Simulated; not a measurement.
The silicon ion Si+, 13 electrons, occupied as [Ne] 3s2 3p1.

All-electron calculation, non-relativistic Kohn-Sham, AM05, spin-polarised, spherical densities, point nucleus; open shells are filled with parallel spins first. Program: a radial shooting solver on a logarithmic mesh with Libxc functionals.

Energy parts (Ry):
part                       energy
total                  -576.06532
kinetic                 574.82861
electron-nucleus      -1366.34553
Hartree                 254.34851
exchange-correlation    -38.89690

Orbitals (lengths in bohr, moments of r in powers of bohr):
[
 {"orbital": "1s up", "occ.": "1", "eigenvalue (Ry)": "-131.1286", "<1/r>": "13.54", "<r^2>": "0.01686", "<r>": "0.1119"},
 {"orbital": "1s down", "occ.": "1", "eigenvalue (Ry)": "-131.1213", "<1/r>": "13.54", "<r^2>": "0.01685", "<r>": "0.1119"},
 {"orbital": "2s up", "occ.": "1", "eigenvalue (Ry)": "-10.85784", "<1/r>": "2.563", "<r^2>": "0.3898", "<r>": "0.5711"},
 {"orbital": "2s down", "occ.": "1", "eigenvalue (Ry)": "-10.85067", "<1/r>": "2.562", "<r^2>": "0.3895", "<r>": "0.5710"},
 {"orbital": "2p up", "occ.": "3", "eigenvalue (Ry)": "-7.71396", "<1/r>": "2.456", "<r^2>": "0.3658", "<r>": "0.5383"},
 {"orbital": "2p down", "occ.": "3", "eigenvalue (Ry)": "-7.70368", "<1/r>": "2.457", "<r^2>": "0.3651", "<r>": "0.5380"},
 {"orbital": "3s up", "occ.": "1", "eigenvalue (Ry)": "-1.42292", "<1/r>": "0.6564", "<r^2>": "4.893", "<r>": "2.062"},
 {"orbital": "3s down", "occ.": "1", "eigenvalue (Ry)": "-1.34151", "<1/r>": "0.6568", "<r^2>": "4.941", "<r>": "2.068"},
 {"orbital": "3p up", "occ.": "1", "eigenvalue (Ry)": "-0.88592", "<1/r>": "0.5473", "<r^2>": "6.918", "<r>": "2.434"},
 {"orbital": "3p down", "occ.": "0", "eigenvalue (Ry)": "-0.80878", "<1/r>": "0.5402", "<r^2>": "7.231", "<r>": "2.480"},
 {"orbital": "3d up", "occ.": "0", "eigenvalue (Ry)": "-0.27793", "<1/r>": "0.3092", "<r^2>": "20.21", "<r>": "4.075"}
]

The highest occupied level is 3p up at -12.054 eV. The electron density at the nucleus is 1758 e/bohr^3. The spin density at the nucleus is -0.07446 e/bohr^3 (1s -0.06162, 2s 0.02422, 3s -0.03706), a Fermi contact field of -3.9 T. Spin moment in Bohr magnetons: 1. For comparison, the ionisation energy in NIST's Atomic Spectra Database is 16.346 eV (measured). In exact Kohn-Sham theory the highest level is minus the ionisation energy, but local and semilocal functionals leave it too shallow, through self-interaction and a potential that decays too fast; potentials with the right tail come closer.

The calculation behind this took 0.17 s (wall time) on one thread (processor not recorded).
